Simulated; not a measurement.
## Energy profile

The step: CH₆BNS ([CH3][NH][BH][SH]) → CH₅N ([CH3][NH2]) + BHS ([BH][S]) (still joined by a long B–N bond); bonds formed: N2–H5; bonds broken: S4–H5; bonds weakened to dative contacts: B1–N2 (atoms numbered as in the saddle structure below).

```json
{"atom": "B1", "x (Å)": "-0.3505", "y (Å)": "-0.0632", "z (Å)": "1.3231"}
{"atom": "N2", "x (Å)": "-0.0384", "y (Å)": "0.5288", "z (Å)": "-0.0541"}
{"atom": "C3", "x (Å)": "0.0396", "y (Å)": "-0.3929", "z (Å)": "-1.1849"}
{"atom": "S4", "x (Å)": "1.0285", "y (Å)": "0.3621", "z (Å)": "2.3001"}
{"atom": "H5", "x (Å)": "1.0544", "y (Å)": "0.8323", "z (Å)": "0.7645"}
{"atom": "H6", "x (Å)": "-1.3408", "y (Å)": "-0.6872", "z (Å)": "1.5568"}
{"atom": "H7", "x (Å)": "-0.6162", "y (Å)": "1.3337", "z (Å)": "-0.2783"}
{"atom": "H8", "x (Å)": "0.3751", "y (Å)": "0.1330", "z (Å)": "-2.0798"}
{"atom": "H9", "x (Å)": "0.7688", "y (Å)": "-1.1714", "z (Å)": "-0.9529"}
{"atom": "H10", "x (Å)": "-0.9205", "y (Å)": "-0.8751", "z (Å)": "-1.3945"}
```

Electronic energies by CCSD(T) at an estimated basis limit (MP2 extrapolated from triple and quadruple zeta, plus CCSD(T) − MP2 in triple zeta), on PBE0-D4/def2-TZVP structures; CH₆BNS, closed shell; no counterpoise correction. Computed with an electronic-structure code (basis: def2-TZVPP and def2-QZVPP); correlated methods freeze the cores. Extrapolation: Hartree–Fock as exp(−7.88 √X), correlation as X^−2.97.

**Question.** Give the profile in kcal/mol, counted from the start structure. (An estimate is asked for; the value comes from the calculation.)

**Answer.** Computed:
```json
{"point": "start structure", "kcal/mol": "0.00"}
{"point": "saddle", "kcal/mol": "43.86"}
{"point": "end structure", "kcal/mol": "21.72"}
{"point": "separated: BHS (linked as [BH][S]; B1, S4, H6; singlet) + CH₅N (linked as [CH3][NH2]; N2, C3, H5, H7, H8, H9, H10; singlet)", "kcal/mol": "41.26"}
```

The T1 diagnostic stays at or below 0.020.

For scale, one of the runs: CCSD(T)/def2-TZVPP, 219 basis functions, launched by `dft run in.yaml --threads 4 --pin off --events-out ev --progress --plain --max-ram 9574MiB`. Time: 2.1 min of wall clock on 4 CPU threads of an AMD EPYC; the host was shared. Peak host memory: 3.4 GiB.
